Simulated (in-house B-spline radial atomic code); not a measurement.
Ionisation energies along the 55-electron series, configuration [Kr] 4d10 4f9, as differences of self-consistent energies. NIST's values go from ground level to ground level; the uncertainty of those that are theory runs from under 0.1 % in few-electron ions to several per cent in heavy many-electron ones. Computed with an all-electron radial atomic-structure program (B-spline basis): non-relativistic Hartree-Fock, average of the configuration, point nuclei.

This level leaves out relativity, spin-orbit splitting included, which matters for heavy ions.

| ion | configuration after | ionisation energy (eV) | IE/(q+1)² (eV) | -ε less Coulomb ΔSCF (eV) | tabulated value (eV) | computed minus tabulated (eV) |
| --- | --- | --- | --- | --- | --- | --- |
| Ir22+ | [Kr] 4d10 4f8 | 660.2 | 1.248 | 3.369 | 670 | -9.8 |
| Pt23+ | [Kr] 4d10 4f8 | 713.6 | 1.2388 | 3.3836 | 710 | 3.6 |
| Au24+ | [Kr] 4d10 4f8 | 768.8 | 1.23 | 3.3976 | 760 | 8.8 |
| Hg25+ | [Kr] 4d10 4f8 | 825.7 | 1.2215 | 3.4112 | 820 | 5.7 |
| Tl26+ | [Kr] 4d10 4f8 | 884.5 | 1.2133 | 3.4243 | 880 | 4.5 |
| Pb27+ | [Kr] 4d10 4f8 | 945.0 | 1.2054 | 3.4368 | 930 | 15.0 |
| Bi28+ | [Kr] 4d10 4f8 | 1007.3 | 1.1978 | 3.4489 | 990 | 17.3 |
| Po29+ | [Kr] 4d10 4f8 | 1071.4 | 1.1905 | 3.4606 | 1060 | 11.4 |
| At30+ | [Kr] 4d10 4f8 | 1137.3 | 1.1834 | 3.4719 | 1120 | 17.3 |
| Rn31+ | [Kr] 4d10 4f8 | 1204.8 | 1.1766 | 3.4827 | 1180 | 24.8 |
| Fr32+ | [Kr] 4d10 4f8 | 1274.2 | 1.1701 | 3.4931 | 1250 | 24.2 |
| Ra33+ | [Kr] 4d10 4f8 | 1345.3 | 1.1638 | 3.5032 | 1320 | 25.3 |
| Ac34+ | [Kr] 4d10 4f8 | 1418.2 | 1.1577 | 3.5129 | 1380 | 38.2 |
| Th35+ | [Kr] 4d10 4f8 | 1492.8 | 1.1518 | 3.5223 | 1460 | 32.8 |
| Pa36+ | [Kr] 4d10 4f8 | 1569.1 | 1.1462 | 3.5313 | 1520 | 49.1 |
| U37+ | [Kr] 4d10 4f8 | 1647.2 | 1.1407 | 3.5401 | 1590 | 57.2 |
| Np38+ | [Kr] 4d10 4f8 | 1727.0 | 1.1354 | 3.5485 | 1670 | 57.0 |
| Pu39+ | [Kr] 4d10 4f8 | 1808.6 | 1.1304 | 3.5567 | 1740 | 68.6 |
| Am40+ | [Kr] 4d10 4f8 | 1891.9 | 1.1254 | 3.5647 | 1820 | 71.9 |
| Cm41+ | [Kr] 4d10 4f8 | 1976.9 | 1.1207 | 3.5723 | 1890 | 86.9 |
| Bk42+ | [Kr] 4d10 4f8 | 2063.7 | 1.1161 | 3.5798 | 1970 | 93.7 |
| Cf43+ | [Kr] 4d10 4f8 | 2152.2 | 1.1116 | 3.587 | 2050 | 102.2 |
| Es44+ | [Kr] 4d10 4f8 | 2242.4 | 1.1073 | 3.5939 | 2130 | 112.4 |
| Fm45+ | [Kr] 4d10 4f8 | 2334.3 | 1.1032 | 3.6007 | 2210 | 124.3 |

Cost: 48 timed runs behind this needed 0.05 to 0.1 s of wall time each (median 0.09 s), on one thread (processor not recorded).
